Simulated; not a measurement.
Ac2+, 87 electrons, occupied as [Rn] 7s1.

All-electron calculation, Dirac Kohn-Sham, PBE, spin-unpolarised, spherical densities, finite nucleus; Fermi nuclear charge, rms radius 5.6697 fm. Program: a radial shooting solver on a logarithmic mesh with Libxc functionals.

Energy parts (eV):
| part | energy |
|---|---|
| total | -701314.63 |
| kinetic | 843590.03 |
| electron-nucleus | -1795011.38 |
| Hartree | 262350.78 |
| exchange-correlation | -12244.05 |

Orbitals (lengths in bohr, moments of r in powers of bohr; r(max) is where P^2 peaks):
| orbital | occ. | eigenvalue (eV) | <r^4> | r(max) | <r^2> |
|---|---|---|---|---|---|
| 1s1/2 | 2 | -106771.1 | 2.337e-07 | 0.008617 | 0.0002874 |
| 2s1/2 | 2 | -19703.17 | 0.00003224 | 0.05105 | 0.004257 |
| 2p1/2 | 2 | -18994.33 | 0.00001859 | 0.03672 | 0.002951 |
| 2p3/2 | 4 | -15744.87 | 0.00003335 | 0.04527 | 0.004120 |
| 3s1/2 | 2 | -4923.025 | 0.001150 | 0.1439 | 0.02752 |
| 3p1/2 | 2 | -4597.642 | 0.0009800 | 0.1334 | 0.02479 |
| 3p3/2 | 4 | -3855.696 | 0.001502 | 0.1504 | 0.03097 |
| 3d3/2 | 4 | -3328.353 | 0.0009602 | 0.1160 | 0.02335 |
| 3d5/2 | 6 | -3175.255 | 0.001087 | 0.1206 | 0.02500 |
| 4s1/2 | 2 | -1233.495 | 0.02383 | 0.3210 | 0.1288 |
| 4p1/2 | 2 | -1087.773 | 0.02448 | 0.3172 | 0.1290 |
| 4p3/2 | 4 | -897.7261 | 0.03630 | 0.3507 | 0.1575 |
| 4d3/2 | 4 | -662.2617 | 0.03908 | 0.3393 | 0.1587 |
| 4d5/2 | 6 | -627.0209 | 0.04368 | 0.3491 | 0.1680 |
| 4f5/2 | 6 | -318.4984 | 0.05057 | 0.3000 | 0.1665 |
| 4f7/2 | 8 | -309.6226 | 0.05345 | 0.3043 | 0.1714 |
| 5s1/2 | 2 | -275.3720 | 0.4605 | 0.6753 | 0.5718 |
| 5p1/2 | 2 | -220.4416 | 0.5670 | 0.6978 | 0.6284 |
| 5p3/2 | 4 | -177.8217 | 0.8517 | 0.7699 | 0.7696 |
| 5d3/2 | 4 | -97.4865 | 1.575 | 0.8438 | 1.015 |
| 5d5/2 | 6 | -91.3118 | 1.785 | 0.8683 | 1.079 |
| 6s1/2 | 2 | -54.2410 | 11.57 | 1.465 | 2.845 |
| 6p1/2 | 2 | -38.8843 | 18.93 | 1.609 | 3.591 |
| 6p3/2 | 4 | -31.9770 | 30.02 | 1.798 | 4.517 |
| 7s1/2 | 1 | -14.6312 | 329.9 | 3.409 | 15.30 |
| 6d3/2 | 0 | -14.6173 | 135.2 | 2.409 | 9.253 |
| 6d5/2 | 0 | -14.0399 | 154.0 | 2.494 | 9.890 |
| 7p1/2 | 0 | -11.0736 | 620.1 | 3.981 | 20.96 |
| 7p3/2 | 0 | -9.9288 | 879.6 | 4.402 | 25.09 |

The highest occupied level is 7s1/2 at -14.631 eV. Summed over all electrons, <r^2> = 67.92 bohr^2, which gives a Langevin (diamagnetic) susceptibility term of -53.8 x 10^-6 cm^3/mol. For comparison, the ionisation energy in NIST's Atomic Spectra Database is 17.44 eV (semi-empirical). In exact Kohn-Sham theory the highest level is minus the ionisation energy, but local and semilocal functionals leave it too shallow, through self-interaction and a potential that decays too fast; potentials with the right tail come closer. The electron density at the nucleus is 4.846e+06 e/bohr^3.

Beside tabulated values, note that spin-unpolarised runs miss the spin-polarisation part of the exchange energy of open shells.

The run behind this took 0.22 s of wall time on one thread (processor not recorded).
